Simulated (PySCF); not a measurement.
States of one metal complex from SC-NEVPT2 in the d shell, PySCF, above the ground state:

| 2S+1 | degeneracy | energy / cm⁻¹ | f (electric dipole) |
| --- | --- | --- | --- |
| 2 | 1 | 0 | – |
| 2 | 2 | 5632 | 0 |
| 2 | 1 | 13254 | 0 |
| 4 | 2 | 25165 | – |
| 4 | 1 | 25288 | – |
| 4 | 1 | 27316 | – |
| 4 | 2 | 32671 | – |
| 2 | 1 | 34715 | 0 |
| 2 | 1 | 36801 | 0 |
| 2 | 1 | 36964 | 0 |
| 2 | 2 | 37460 | 0 |
| 2 | 2 | 39225 | 0 |

**Question.** Which of these complexes, all computed at model or optimised geometries, gave the data?
A. [CuF4]2- (d9, square planar)
B. [Rh(NCH)4]2+ (d7, square planar)
C. [CrO4]3- (d1, tetrahedral)
D. [VBr6]2- (d1, octahedral)

**Answer.** B. [Rh(NCH)4]2+ (d7, square planar) has 2A1g, then 2Eg at 5632, 2B2g at 13254 cm⁻¹ (NEVPT2). The others: [VBr6]2- (d1, octahedral) has 2T2g, then 2Eg at 20661 cm⁻¹ (NEVPT2); [CrO4]3- (d1, tetrahedral) has 2E, then 2T2 at 15492 cm⁻¹ (NEVPT2); [CuF4]2- (d9, square planar) has 2B1g, then 2B2g at 11700, 2Eg at 16034 cm⁻¹ (NEVPT2).

The d shell alone is too small an active space for [Rh(NCH)4]2+ (an active orbital has only 0.62 squared overlap with the free ion's shell): its levels, fitted parameters, g values and moments show what this model gives and aren't sound predictions.

The d shell alone is too small an active space for [VBr6]2- (an active orbital has only 0.66 squared overlap with the free ion's shell): its levels, fitted parameters, g values and moments show what this model gives and aren't sound predictions.

The d shell alone is too small an active space for [CrO4]3- (an active orbital has only 0.65 squared overlap with the free ion's shell): its levels, fitted parameters, g values and moments show what this model gives and aren't sound predictions.

Cost: 4 timed runs behind this (inputs of 5 to 13 atoms) needed 4 s to 1.9 min of wall time each, on one thread of various Arm Neoverse and Intel Xeon processors. The hosts were shared with other jobs.
